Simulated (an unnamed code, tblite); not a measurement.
Series SiMeX3: gap (eV) at several levels, gas phase, relaxed structures; the unnamed code, xTB through tblite. The structures are stationary points that may keep the symmetry of their start.

```csv
species,state,geometry,GFN1-xTB,PBE-D4/def2-TZVP,r2SCAN-D4/def2-TZVP,PBE0-D4/def2-SVP,PBE0-D4/def2-TZVP
SiMeF3 (CH3F3Si),singlet,PBE-D4/def2-SVP,8.50,8.77,9.86,11.55,11.22
SiMe(OAc)3 (C7H12O6Si),singlet,PBE-D4/def2-SVP,4.98,5.02,5.64,7.88,7.84
SiMe(NMe2)3 (C7H21N3Si),singlet,r2SCAN-D4/def2-SVP,6.15,4.64,5.46,7.15,6.72
SiMe(OiPr)3 (C10H24O3Si),singlet,PBE-D4/def2-SVP,8.11,6.29,7.21,8.98,8.55
```

(1) Estimate the column for PBE-D4/def2-SVP.

(1) SiMeF3 (CH3F3Si) 8.96; SiMe(OAc)3 (C7H12O6Si) 5.02; SiMe(NMe2)3 (C7H21N3Si) 4.97; SiMe(OiPr)3 (C10H24O3Si) 6.60.

Over the 4 species that have every level, the mean is 6.93 at GFN1-xTB, 6.39 at PBE-D4/def2-SVP, 6.18 at PBE-D4/def2-TZVP, 7.04 at r2SCAN-D4/def2-TZVP, 8.89 at PBE0-D4/def2-SVP, 8.58 at PBE0-D4/def2-TZVP. Orbital gaps grow with the share of exact exchange and aren't one observable across functionals.

The unnamed code was a development build.
